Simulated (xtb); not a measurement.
Someone meant to run GFN2-xTB with ALPB(water) (xtb) on Cl3Ga, charge +1, doublet, at a GFN2-xTB geometry (such geometries of metal compounds can be far from the true shape) (a state made from the parent by changing its charge; the spin is typed, not shown lowest).

Input for xtb:
```
$ xtb mol.xyz --gfn 2 --chrg 1 --uhf 1 --alpb water --iterations 3 --json

# file mol.xyz
4

Ga    -0.00000000    -0.00000000     0.00000000
Cl    -1.79119307    -1.12539474    -0.21186456
Cl     0.10211325     1.98672361    -0.74984978
Cl     1.68907982    -0.86132888     0.96171433
```

The log (banner, timings and long lists left out):

```
          :  Broyden damping             0.4000000          :
          :  net charge                          1          :
          :  unpaired electrons                  1          :
          ...................................................
ERROR STOP

Error termination. Backtrace:

 iter      E             dE          RMSdq      gap      omega  full diag
   1    -14.5642340 -0.145642E+02  0.203E+01    3.78       0.0  T
   2    -14.5653398 -0.110586E-02  0.121E+01    4.04       1.0  T
   3    -14.5649634  0.376420E-03  0.143E+00    3.90       1.0  T

   *** convergence criteria cannot be satisfied within 3 iterations ***

         #    Occupation            Energy/Eh            Energy/eV
      -------------------------------------------------------------
         1        2.0000           -1.1209121             -30.5016
       ...           ...                  ...                  ...
         6        2.0000           -0.5460187             -14.8579
         7        1.9999           -0.5280467             -14.3689
         8        1.9999           -0.5280465             -14.3689
         9        1.9999           -0.5274457             -14.3525
        10        1.9698           -0.5223717             -14.2145
        11        1.9698           -0.5223716             -14.2145
        12        1.0607           -0.5164734             -14.0540 (HOMO)
        13                         -0.3729936             -10.1497 (LUMO)
        14                         -0.1959816              -5.3329
        15                         -0.0879252              -2.3926
        16                         -0.0879251              -2.3926
        17                         -0.0686003              -1.8667
       ...                                ...                  ...
        36                          1.3188685              35.8882
      -------------------------------------------------------------
                  HL-Gap            0.1434798 Eh            3.9043 eV
             Fermi-level           -0.4819046 Eh          -13.1133 eV

########################################################################
[ERROR] Program stopped due to fatal error
-3- Single point calculation terminated
-2- xtb_calculator_singlepoint: Electronic structure method terminated
-1- scf: Self consistent charge iterator did not converge
########################################################################

abnormal termination of xtb
```

Question: What went wrong, and how is it mended?

Answer: --iterations 3 is too few SCF cycles. The run doesn't converge: `-1- scf: Self consistent charge iterator did not converge`. Mend: leave the default.
```diff
-$ xtb mol.xyz --gfn 2 --chrg 1 --uhf 1 --alpb water --iterations 3 --json
+$ xtb mol.xyz --gfn 2 --chrg 1 --uhf 1 --alpb water --json
```
The mended run converges to -14.55810 Eh.
